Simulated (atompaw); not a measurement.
**Pseudopotential generation for copper (Cu): PAW (atompaw), PBE, scalar-relativistic.**

Cu, PAW, made with atompaw 4.2.0.5 (PBE, scalar-relativistic). Core [Ne], reference 3s2 3p6 3d10 4s1 4p0. Waves: 3s (bound): rc 1.05 bohr; 4s (bound): rc 1.35 bohr; 3p (bound): rc 0.85 bohr; 4p (bound, empty): rc 1.30 bohr; 3d (bound): rc 1.35 bohr; 3d channel at 2.1 Ry: rc 1.35 bohr. Local part: bessel scheme, radius 1.25 bohr. Core correction: smooth core density matched at 1.15 bohr. Augmentation charge: sinc compensation charge, radius 1.25 bohr; PAW radius 1.35 bohr; waves and projectors: custom polynom vanderbiltortho.

All-electron outer shells of the reference configuration (PBE, scalar-relativistic, ld1.x):

```csv
shell,level (eV),outermost node (bohr),outermost maximum (bohr)
2s,-1062.47,0.07,0.20
2p,-916.98,–,0.16
3s,-114.70,0.29,0.61
3p,-72.14,0.26,0.62
3d,-5.04,–,0.60
4s,-4.61,0.89,2.27
4p,-0.70,0.97,3.65
```

Results:

```json
{
  "Cutoffs needed": "100 Ry and 180 Ry (the cutoffs (Ry, on a coarse ladder) from which the occupation-weighted sum of valence levels, in a spherical-Bessel basis at the reference potential, stays within 10 and 1 mRy of its value at 400 Ry)",
  "Ghost test": "no extra level below or beside the all-electron valence levels (s, p, d, f tested) (spherical-Bessel basis up to 400 Ry, 20 bohr box)",
  "Lowest eigenvalue of the overlap operator": "0.49 (p channel)",
  "Overlap eigenvalues printed by atompaw (projector basis)": "0.576, 0.594, 1.74, 130, 146, 5.28e+04",
  "Share of each valence orbital outside the PAW sphere": "3s 2 %, 4s 95 %, 3p 5 %, 4p 99 %, 3d 23 %"
}
```

Generation and tests took about 5.1 s on one core of a shared server CPU.
